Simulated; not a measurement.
The numbers below are computed, except where a source is named.
Q: Isoelectronic series with 42 electrons, all held in the configuration [Kr] 4d5 5s1, which need not be the ground one along the series. Level of theory: scalar-relativistic Kohn-Sham, PBE, spin-polarised, spherical densities, point nucleus; open shells are filled with parallel spins first (spin-orbit coupling, left out, can overturn this in heavy ions) (a radial shooting solver on a logarithmic mesh with Libxc functionals). Total energies (hartree) and orbital eigenvalues (eV):

ion    E (hartree)      4d up      5s up    4p down      4p up
Mo     -4048.78913    -4.5706    -4.6131   -36.0945   -39.0881
Te10+  -6760.92729  -216.8590  -148.5473  -287.7740  -294.9739
La15+   -8410.2432  -395.6566  -269.5667  -488.1366  -496.9325
Sm20+  -10262.6305  -619.2217  -421.7026  -734.9575  -745.2695
Ho25+  -12325.4789  -886.9948  -605.2789  -1028.205  -1039.996
Hf30+  -14607.6454  -1198.800  -821.0342  -1368.278  -1381.534
Ir35+  -17119.7319  -1554.657  -1070.034  -1755.827  -1770.546
Pb40+  -19874.4992  -1954.701  -1353.667  -2191.685  -2207.874
Fr45+  -22887.4675  -2399.150  -1673.693  -2676.839  -2694.514
U50+   -26177.7945  -2888.278  -2032.325  -3212.418  -3231.600
Bk55+  -29769.6038  -3422.402  -2432.374  -3799.688  -3820.404
No60+  -33694.0765  -4001.872  -2877.470  -4440.046  -4462.329
Bh65+  -37992.9294  -4627.050  -3372.432  -5135.017  -5158.908
Cn70+  -42724.6154  -5298.295  -3923.911  -5886.236  -5911.785
Ts75+  -47976.4478  -6015.919  -4541.627  -6695.406  -6722.680

Estimate the row of Ag5+.

A: E (hartree) -5308.62093; 4d up -84.3782; 5s up -59.0935; 4p down -134.9472; 4p up -140.3632.

Time and hardware: 16 timed runs behind this needed 0.17 to 0.2 s of wall time each (median 0.17 s), on one thread (processor not recorded).
